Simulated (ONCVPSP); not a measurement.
## How hard is this tantalum ONCV potential?

ONCVPSP 4.0.1 input, shortened (lines: element, Z, core and valence counts, functional; n l f; lmax; l rc ep ncon nbas qcut; lloc lpopt rc5 dvloc0; l nproj debl; icmod fcfact rcfact), BLYP, scalar-relativistic:

```
  Ta 73.00   10    4  -106131      upf
    1    0    2.00
    2    0    2.00
    2    1    6.00
    3    0    2.00
    3    1    6.00
    3    2   10.00
    4    0    2.00
    4    1    6.00
    4    2   10.00
    4    3   14.00
    5    0    2.00
    5    1    6.00
    5    2    3.00
    6    0    0.50
    2
    0    2.10    0.00    3    8    5.10
    1    1.90    0.00    3    6    8.00
    2    2.35    0.00    3    7    6.80
    4    3    1.20    0.00
    0    2    4.00
    1    1    0.60
    2    1    3.60
    1    0.75    0.00
```

Question: For each optimised wave give the share of its norm inside rc, the residual kinetic energy above qcut (Ha) and the cutoffs (Ha) for errors of 10, 1, 0.1 and 0.01 mHa per electron.

Answer:

| wave | norm inside rc | residual KE | 10 mHa | 1 mHa | 0.1 mHa | 0.01 mHa |
| --- | --- | --- | --- | --- | --- | --- |
| 5s | 0.987 | 2.3e-06 | 4.8 | 6.3 | 7.5 | 10.0 |
| 6s | 0.166 | 2.6e-05 | 3.9 | 5.7 | 11.1 | 25.0 |
| 5p | 0.904 | 1.4e-07 | 8.0 | 17.6 | 22.9 | 26.7 |
| 5d | 0.696 | 1.1e-08 | 9.8 | 13.1 | 15.8 | 18.2 |

The occupied waves need 18 Ha and 23 Ha for 1 and 0.1 mHa. Note: no bound ghost flagged; GHOST(+) flagged for s at 80.9 eV.

Run time: the ONCVPSP run behind this took 3.2 s (wall time) on one thread (processor not recorded).
